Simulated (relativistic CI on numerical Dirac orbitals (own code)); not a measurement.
One change at a time: U78+

Base calculation: Dirac-Coulomb-Breit CI, separate exchange-only KLI orbitals for each configuration, model QED, unscaled Slater integrals.

CI space (outside the closed core [Ne]): 3s2.3p2, 3s2.3p.3d, 3s.3p3, 3s2.3d2, 3p4, 3s.3p2.3d, 3p2.3d2, 3s.3p.3d2, 3p3.3d, 3s2.3d.4s, 3s2.3d.4p, 3s2.3p.4s, 3s.3p.3d.4s, 3p3.4s, 3s2.3p.4p, 3s.3p.3d.4p. Levels of other configurations are missing.

Variants: (1) valence Slater integrals scaled by 0.9; (2) QED terms removed; (3) one mean potential for all configurations. Shifts of the energy above 3s2.3p2 3P_0, in eV, for the lowest level and the first level of each name with at least 55 % of one term (blank where a level changes its place among those of its configuration and J or its character, or is not in the variant):

| Level | Base | Δ(1) | Δ(2) | Δ(3) |
| --- | --- | --- | --- | --- |
| 3s2.3p2 3P_0 | 0.00 | 0.00 | 0.00 | 0.00 |
| 3s2.3p2 3P_1 | 1030.63 | +1.71 | -0.34 | +0.01 |
| 3s2.3p2 1D_2 | 1042.28 | +0.48 | -0.33 | +0.01 |
| 3s2.3p.3d 3F°_2 | 1320.23 | +2.92 | +2.36 | -0.34 |
| 3s2.3p2 3P_2 | 2083.44 | +1.72 | -0.56 | +0.03 |
| 3s2.3p2 1S_0 | 2110.37 | -0.71 | -0.54 | +0.03 |
| 3s.3p3 3D°_3 | 2316.85 | +3.53 | +9.10 | +0.23 |
| 3s.3p3 3P°_0 | 2328.37 | +3.31 | +7.92 | +0.14 |
| 3s2.3p.3d 3P°_0 | 2415.01 | -2.31 | +3.56 | -0.22 |
| 3s.3p2.3d 5D_0 | 2570.46 | +6.86 | +12.11 | -0.05 |
| 3s2.3p.3d 3F°_4 | 2591.16 | +2.99 | +1.46 | -0.34 |
| 3s2.3p.3d 3D°_3 | 2632.01 | -1.31 | +1.58 | -0.35 |
| 3s2.3p.3d 1P°_1 | 2646.95 | -2.55 | +1.56 | -0.34 |
| 3s.3p2.3d 3G_5 | 2822.83 | +3.37 | +11.47 | -0.09 |

At this charge energies of transitions that change n are usually good to better than 1 %, and those within a shell (Δn = 0) to a few per cent.

Ionisation energy from one configuration of each of the two ions, the ground ones as tabulated or assumed: base 11411.8 eV. The NIST ASD value (theoretical) is 11410 ± 120 eV.

LS names give the leading component of a level, which can be under half, so a name can repeat, a term be missing and a line seem to break the LS rules.

Cost: 4 timed runs behind this needed 0.3 to 0.49 s of wall time each, on one thread (processor not recorded).
